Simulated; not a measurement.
Values are calculated unless marked as measured or tabulated.
Coulomb parameter of the 5f shell of the californium ion Cf3+ in the model configuration [Rn] 5f7 6d2, as a second difference U = [E(n + 0.5) + E(n - 0.5) - 2 E(n)] / (0.5)^2 with all orbitals relaxed. "Bare": the charge of the atom changes with n. "Screened": the 6d shell takes up the change at fixed total charge, which measures U(5f,5f) + U(6d,6d) - 2 U(5f,6d). Code: a radial shooting solver on a logarithmic mesh with Libxc functionals. Model: scalar-relativistic Kohn-Sham, BLYP, spin-unpolarised, spherical densities, finite nucleus; Fermi nuclear charge, rms radius 5.84 fm (estimated from 0.836 A^(1/3) + 0.57 fm). Estimate both.

Answer. U(bare) = 15.921 eV, U(screened by 6d) = 3.258 eV, against the Slater integral F0(5f,5f) = 23.268 eV with frozen orbitals.

Cost: 5 timed runs behind this needed 0.14 to 0.15 s of wall time each (median 0.14 s), on one thread (processor not recorded).
